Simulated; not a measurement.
Ionisation ladder of berkelium, from Bk XXIII to Bk XLIV. Each ion is in the ground configuration listed by NIST, and IE = E(next ion) - E(this ion). Method: scalar-relativistic Kohn-Sham, PBE, spin-unpolarised, spherical densities, point nucleus; computed with a radial shooting solver on a logarithmic mesh with Libxc functionals.

species              configuration  E (hartree)  IE, Delta-SCF (eV)  -e(HOMO) (eV)  HOMO  <r> HOMO (bohr)  IE, NIST (eV)    kind  error (eV)
Bk XXIII             [Xe] 4f14 5d7  -31908.6790              597.18         581.85    5d            0.714            590  theory        +7.2
Bk XXIV              [Xe] 4f14 5d6  -31886.7330              628.93         613.42    5d            0.707            621  theory        +7.9
Bk XXV               [Xe] 4f14 5d5  -31863.6202              661.06         645.38    5d            0.701            652  theory        +9.1
Bk XXVI              [Xe] 4f14 5d4  -31839.3267              693.56         677.72    5d            0.695            700  theory        -6.4
Bk XXVII             [Xe] 4f14 5d3  -31813.8389              726.41         710.41    5d            0.689            733  theory        -6.6
Bk XXVIII            [Xe] 4f14 5d2  -31787.1438              759.61         743.46    5d            0.683            768  theory        -8.4
Bk XXIX              [Xe] 4f14 5d1  -31759.2288              793.14         776.84    5d            0.677            800  theory        -6.9
Bk XXX                   [Xe] 4f14  -31730.0816              979.70         962.24    5p            0.622            960  theory       +19.7
Bk XXXI     [Kr] 4d10 4f14 5s2 5p5  -31694.0783              1016.5         998.88    5p            0.618           1000  theory       +16.5
Bk XXXII    [Kr] 4d10 4f14 5s2 5p4  -31656.7244              1053.4         1035.8    5p            0.614           1040  theory       +13.4
Bk XXXIII   [Kr] 4d10 4f14 5s2 5p3  -31618.0112              1090.7         1072.9    5p            0.610           1080  theory       +10.7
Bk XXXIV    [Kr] 4d10 4f14 5s2 5p2  -31577.9301              1128.1         1110.3    5p            0.606           1200  theory       -71.9
Bk XXXV     [Kr] 4d10 4f14 5s2 5p1  -31536.4729              1165.8         1147.8    5p            0.603           1240  theory       -74.2
Bk XXXVI        [Kr] 4d10 4f14 5s2  -31493.6301              1365.6         1345.9    5s            0.552           1360  theory        +5.6
Bk XXXVII       [Kr] 4d10 4f14 5s1  -31443.4439              1407.2         1387.3    5s            0.549           1410  theory        -2.8
Bk XXXVIII          [Kr] 4d10 4f14  -31391.7295              1671.8         1637.2    4f            0.307           1550  theory      +121.8
Bk XXXIX            [Kr] 4d10 4f13  -31330.2904              1743.0         1707.9    4f            0.304           1630  theory      +113.0
Bk XL               [Kr] 4d10 4f12  -31266.2365              1815.2         1779.6    4f            0.301           1720  theory       +95.2
Bk XLI              [Kr] 4d10 4f11  -31199.5284              1888.5         1852.4    4f            0.298           1800  theory       +88.5
Bk XLII             [Kr] 4d10 4f10  -31130.1269              1962.9         1926.3    4f            0.295           1890  theory       +72.9
Bk XLIII             [Kr] 4d10 4f9  -31057.9933              2038.2         2001.2    4f            0.293           1970  theory       +68.2
Bk XLIV              [Kr] 4d10 4f8  -30983.0891              2114.7         2077.1    4f            0.290           2050  theory       +64.7

Reference values: NIST Atomic Spectra Database (exp. = measured, semi-emp. = semi-empirical, theory = theoretical value adopted there). The ionisation energy per charge of the ion left behind rises most, in proportion, at Bk XXX ([Xe] 4f14), from 27.350 to 32.657 eV. Spin polarisation and multiplet splitting are left out, so open shells lie too high by an amount that depends on their filling. Spin-orbit splitting is averaged out at the scalar-relativistic level.

Beside tabulated values, note that spin-unpolarised runs miss the spin-polarisation part of the exchange energy of open shells, and scalar-relativistic runs lack spin-orbit coupling.

Time and hardware: 23 timed runs behind this took 0.11 to 0.16 s of wall time each (median 0.14 s), on one thread (processor not recorded).
